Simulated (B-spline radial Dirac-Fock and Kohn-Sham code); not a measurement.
Model: Dirac-Fock ΔSCF + Breit + QED. Program: a B-spline atomic structure program. The model has no electron correlation.

Question: An atom or ion in its tabulated ground configuration has these computed binding energies (the last is its least bound level). Which is it?

```
level  binding energy (eV)
   L1              24804.4
   L3              19242.2
   M5               4285.2
   O1                650.3
   O3                497.8
   P1                272.7
 P2,3                232.8
```

Answer: Cm¹⁴⁺: Z = 96 with 82 electrons, [Xe] 4f14 5d10 5f1 6s2 6p1.

Question: Identify the element and charge state from the binding energies below (tabulated ground configuration; the least bound level is included).

```
level  binding energy (eV)
    K              40173.4
   L1               9310.0
 L2,3               8855.2
```

Answer: Cs⁴⁸⁺: Z = 55 with 7 electrons, [He] 2s2 2p3. The hydrogen-like estimate √(E/Ry) = 54.3 for the K level lies 0.7 below Z (screening lowers it, relativity raises it); the outermost level, at 8855.2 eV, fixes the charge.

Question: Identify the element and charge state from the binding energies below (tabulated ground configuration; the least bound level is included).

```tsv
level	binding energy (eV)
K	79431.9
L2	14318.4
L3	12610.2
M3	3691.6
N2	1564.3
N3	1458.9
N6,7	1012.3
```

Answer: Pt²⁹⁺: Z = 78 with 49 electrons, [Kr] 4d10 4f3. The hydrogen-like estimate √(E/Ry) = 76.4 for the K level lies 1.6 below Z (screening lowers it, relativity raises it); the outermost level, at 1012.3 eV, fixes the charge.

Question: Identify the element and charge state from the binding energies below (tabulated ground configuration; the least bound level is included).

| level | binding energy (eV) |
| --- | --- |
| 1s | 101726.6 |
| 2p1/2 | 18495.3 |
| 2p3/2 | 15618.3 |
| 3p3/2 | 4240.0 |
| 4f5/2 | 814.9 |
| 5s | 730.9 |
| 5p | 643.9 |

Answer: Fr²³⁺: Z = 87 with 64 electrons, [Kr] 4d10 4f14 5s2 5p2. The hydrogen-like estimate √(E/Ry) = 86.5 for the K level lies 0.5 below Z (screening lowers it, relativity raises it); the outermost level, at 643.9 eV, fixes the charge.

Question: An atom or ion in its tabulated ground configuration has these computed binding energies (the last is its least bound level). Which is it?

```csv
level,binding energy (eV)
K,22483.2
L1,4424.4
L3,4062.3
M1,1650.5
"M2,3",1552.8
```

Answer: Tc²⁸⁺: Z = 43 with 15 electrons, [Ne] 3s2 3p3. The hydrogen-like estimate √(E/Ry) = 40.7 for the K level lies 2.3 below Z (screening lowers it, relativity raises it); the outermost level, at 1552.8 eV, fixes the charge.
